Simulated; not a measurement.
Rg, configuration [Rn] 5f14 6d9 7s1 7p1 (a chosen configuration; the ground configuration is not known). Calculated with a radial shooting solver on a logarithmic mesh with Libxc functionals: scalar-relativistic Kohn-Sham, PBE, spin-polarised, spherical densities, point nucleus; open shells are filled with parallel spins first (spin-orbit coupling, left out, can overturn this in heavy ions).

Local quantities along the radius. ELF = 1/(1 + alpha^2) is the electron localisation function; alpha = (tau - tau_W)/tau_unif compares the Pauli kinetic energy density with that of the uniform gas (summed over spins). tau is taken from the large components.

| r (bohr) | ELF | alpha |
|---|---|---|
| 0.0007405 | 1.000 | 0.01340 |
| 0.001028 | 1.000 | 0.01764 |
| 0.001427 | 0.999 | 0.02432 |
| 0.001981 | 0.999 | 0.03571 |
| 0.00275 | 0.997 | 0.05695 |
| 0.003817 | 0.990 | 0.1011 |
| 0.005342 | 0.958 | 0.2081 |
| 0.007415 | 0.817 | 0.4736 |
| 0.01029 | 0.482 | 1.037 |
| 0.01429 | 0.333 | 1.415 |
| 0.01984 | 0.531 | 0.9396 |
| 0.02754 | 0.745 | 0.5846 |
| 0.03823 | 0.663 | 0.7124 |
| 0.05349 | 0.357 | 1.341 |
| 0.07426 | 0.540 | 0.9225 |
| 0.1031 | 0.680 | 0.6867 |
| 0.1431 | 0.353 | 1.355 |
| 0.1986 | 0.596 | 0.8238 |
| 0.2758 | 0.634 | 0.7599 |
| 0.3828 | 0.297 | 1.538 |
| 0.5357 | 0.647 | 0.7387 |
| 0.7436 | 0.497 | 1.006 |
| 1.032 | 0.479 | 1.043 |
| 1.433 | 0.541 | 0.9203 |
| 1.989 | 0.436 | 1.137 |
| 2.762 | 0.327 | 1.435 |
| 3.834 | 0.204 | 1.975 |
| 5.364 | 0.157 | 2.321 |
| 7.447 | 0.089 | 3.191 |
| 10.34 | 0.012 | 9.191 |
| 14.35 | 0.000 | 62.04 |

On this mesh the ELF has minima near r = 0.014, 0.053, 0.14, 0.38, 0.87 bohr, which separate the shells, and maxima near 0.033 (0.75), 0.10 (0.68), 0.23 (0.70), 0.54 (0.65), 1.4 (0.54).

Run time: the run behind this took 0.69 s (wall time) on one thread of Intel Xeon Platinum 8259CL. The host was shared with other jobs, which can slow a run.
